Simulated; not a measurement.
All-electron atom: Am V in [Rn] 5f5. Method: scalar-relativistic Kohn-Sham, exchange-only PBE, spin-polarised, spherical densities, finite nucleus; open shells are filled with parallel spins first (spin-orbit coupling, left out, can overturn this in heavy ions); Fermi nuclear charge, rms radius 5.9048 fm; computed with a radial shooting solver on a logarithmic mesh with Libxc functionals. Some entries of the table are withheld. Estimate them.

orbital  occ.  eigenvalue (eV)  <r^2> (bohr^2)
1s down     1        -125444.6       0.0002390
1s up       1        -125444.6       0.0002390
2s up       1        -23784.30        0.003554
2s down     1        -23784.28        0.003554
2p up       3        -19553.64        0.003231
2p down     3        -19553.62        0.003231
3s up       1        -6099.883         0.02276
3s down     1        -6099.266         0.02276
3p up       3        -4933.971         0.02471
3p down     3        -4933.322         0.02471
3d up       5        -3968.398         0.02063
3d down     5        -3967.893         0.02063
4s up       1        -1614.736          0.1043
4s down     1        -1614.334          0.1043
4p up       3        -1234.115          0.1227
4p down     3        -1233.781          0.1227
4d up       5        -867.2346          0.1334
4d down     5        -866.8616          0.1333
4f up       7        -484.8183          0.1300
4f down     7        -484.2167          0.1299
5s up       1        -397.0038          0.4385
5s down     1        -394.8938          0.4364
5p up       3        -277.4587          0.5594
5p down     3        -274.6794          0.5561
5d up       5        -155.6788          0.7641
5d down     5        -152.2776          0.7598
6s up       1         -92.1278           2.019
6s down     1         -88.8074           2.057
6p up       3         -61.8024           2.960
6p down     3         -59.3258           3.056
5f up       5         -44.6923             (1)
5f down     0         -41.1914             (2)
6d up       0         -33.5740           5.682
6d down     0         -32.3042           5.975
7s up       0         -31.8474           9.420
7s down     0         -31.1192           9.687
7p up       0         -24.1862           13.56

Answer. 
(1) 5f up <r^2> (bohr^2): 1.657
(2) 5f down <r^2> (bohr^2): 1.735

Cost: the run behind this took 0.45 s of wall time on one thread (processor not recorded).
